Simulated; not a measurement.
Gas-phase electronic energies from the program, PBE0-D4/def2-TZVP geometries. CBS: MP2 limit from def2 TZ/QZ plus the TZ coupled-cluster correction, frozen cores. Functionals use def2-TZVPP. B3LYP here is the variant with VWN-RPA as its local correlation; programs differ in this. For Se outer-core shells are correlated without core-valence functions, which leaves a few kJ/mol of doubt a bond. Scalar relativity is left out up to krypton. Each species was taken in one conformer, which may not be the lowest.

`CB(F)[SeH]` + `C[SiH](N)O` → `C[SiH](N)[SeH]` + `CB(O)F`  (redistribution)

`CB(F)[SeH]`:

```xyz
8

C    -0.069    0.560   -0.743
B     0.028   -0.778    0.049
F     0.012   -1.930   -0.616
Se    0.172   -0.965    1.984
H    -1.003    0.574   -1.315
H    -0.030    1.456   -0.125
H     0.741    0.607   -1.479
H     0.149    0.477    2.244
```

`C[SiH](N)O`:

Cartesian coordinates in Å:
```
C -0.649 -0.203 1.292
Si 0.543 -0.236 -0.138
N 0.231 1.169 -1.074
O 0.394 -1.580 -1.082
H -0.552 -1.116 1.885
H -0.451 0.646 1.952
H -1.684 -0.133 0.947
H 1.942 -0.348 0.351
H 0.842 1.450 -1.824
H -0.235 1.961 -0.665
H -0.382 -1.609 -1.644
```

`C[SiH](N)[SeH]`:

Cartesian coordinates in Å:
```
C 1.132 0.167 -0.979
Si -0.088 0.050 0.421
N -0.978 -1.397 0.220
Se -1.656 1.717 0.414
H 0.618 0.156 -1.943
H 1.840 -0.667 -0.950
H 1.703 1.095 -0.907
H 0.635 0.201 1.717
H -0.564 -2.206 -0.213
H -1.735 -1.641 0.837
H -0.906 2.527 1.382
```

`CB(O)F`:

Cartesian coordinates in Å:
```
C 0.893 0.321 0.377
B -0.389 -0.315 -0.242
O -1.575 0.336 -0.267
F -0.335 -1.547 -0.772
H 1.689 0.374 -0.371
H 0.715 1.321 0.770
H 1.276 -0.310 1.185
H -2.274 -0.180 -0.680
```

(1) Is it downhill or uphill in electronic energy at CCSD(T)/CBS, and by how much? (Estimate.)

(2) What do these levels give: r2SCAN-D4, PBE0-D4, B3LYP-D4, PBE, PBE0, HF/def2-TZVPP, MP2/def2-TZVPP, SCS-MP2/def2-TZVPP, CCSD/def2-TZVPP, HF/def2-QZVPP, MP2/def2-QZVPP, SCS-MP2/def2-QZVPP? (An estimate is asked.)

Largest T1 diagnostic among the species: 0.012.

## Answers

(1) Computed: Downhill: ΔE = -39.1 kJ/mol.

(2) Computed: r2SCAN-D4 -39.6, PBE0-D4 -45.5, B3LYP-D4 -42.0, PBE -42.3, PBE0 -44.5, HF/def2-TZVPP -44.1, MP2/def2-TZVPP -38.0, SCS-MP2/def2-TZVPP -37.3, CCSD/def2-TZVPP -39.0, HF/def2-QZVPP -43.4, MP2/def2-QZVPP -38.4, SCS-MP2/def2-QZVPP -37.7 kJ/mol.

In def2-TZVPP, CCSD(T) changes the Hartree–Fock value by +6.0 kJ/mol (the triples alone add +0.9 kJ/mol) and MP2 changes it by +6.0 kJ/mol.

Wall times of runs on species here (8 to 11 atoms): PBE0-D4/def2-TZVPP single point (4 runs), 1.9 to 3.5 s each on 2 to 4 threads; B3LYP-D4/def2-TZVPP single point (4 runs), 2.7 to 6 s each on 2 to 4 threads; r2SCAN-D4/def2-TZVPP single point (4 runs), 2.8 to 6 s each on 2 to 4 threads; PBE0-D4/def2-TZVP relaxation (4 runs), 17 to 35 s each on 2 to 4 threads; CCSD(T)/def2-TZVPP single point (4 runs), 58 s to 2.7 min each on 2 to 4 threads; PBE0-D4/def2-TZVP vibrational analysis (3 runs), 75 s to 2.5 min each on 2 threads. The processor was Arm Neoverse V2 (where recorded). Some hosts were shared, and the program was a development build.
